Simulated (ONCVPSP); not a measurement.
## Scattering properties, ONCV potential for chromium

ONCVPSP 4.0.1 input, shortened (lines: element, Z, core and valence counts, functional; n l f; lmax; l rc ep ncon nbas qcut; lloc lpopt rc5 dvloc0; l nproj debl; icmod fcfact rcfact), PBE, scalar-relativistic:

```
  Cr 24.00    3    4        4      upf
    1    0    2.00
    2    0    2.00
    2    1    6.00
    3    0    2.00
    3    1    6.00
    3    2    5.00
    4    0    1.00
    2
    0    1.30    0.00    4    8   11.20
    1    1.00    0.00    4    7    9.30
    2    1.90    0.00    4    8    6.90
    4    2    0.80    1.00
    0    2    2.40
    1    1    2.90
    2    2    1.10
    3    2.50    1.45
```

The phase is arctan(r·R′/R) of the radial function R(r), unwrapped; energies in Ha, scanned from -4 to 5 Ha. A pole is an energy at which the radial function vanishes at the test radius. The pseudo phase is shifted by a multiple of π to meet the all-electron one at the reference energy, and phase errors are pseudo minus all-electron; the curves can meet again beyond the range given. Levels narrower than the energy grid can be missing from the lists of poles.

| channel | radius (bohr) | reference energy (Ha) | poles, all-electron | poles, pseudo | unbroken range about the reference energy with phases within 0.05 rad | phase error 1 Ha above the reference energy (rad) |
| --- | --- | --- | --- | --- | --- | --- |
| s | 1.32 | -0.15 | -1.62 | -1.62 | the whole range | -0.000 |
| p | 1.01 | -1.67 | 2.46 | 2.32 | the whole range | -0.001 |
| d | 1.93 | -0.11 | 0.25, 4.60 | 0.25, 4.62 | the whole range | -0.000 |

Phases in the s channel:

```tsv
E (Ha)	all-electron	pseudo
-3.98	0.262	0.262
-3.50	-0.525	-0.525
-3.02	-1.084	-1.083
-2.54	-1.346	-1.346
-2.06	-1.487	-1.487
-1.58	-1.578	-1.578
-1.10	-1.646	-1.646
-0.62	-1.703	-1.703
-0.14	-1.757	-1.757
0.34	-1.813	-1.813
0.82	-1.877	-1.877
1.30	-1.955	-1.955
1.78	-2.059	-2.059
2.26	-2.210	-2.211
2.74	-2.446	-2.447
3.22	-2.818	-2.820
3.70	-3.308	-3.312
4.18	-3.743	-3.748
4.66	-4.029	-4.034
```

Run time: the ONCVPSP run behind this needed 4.5 s of wall time on one thread (processor not recorded).
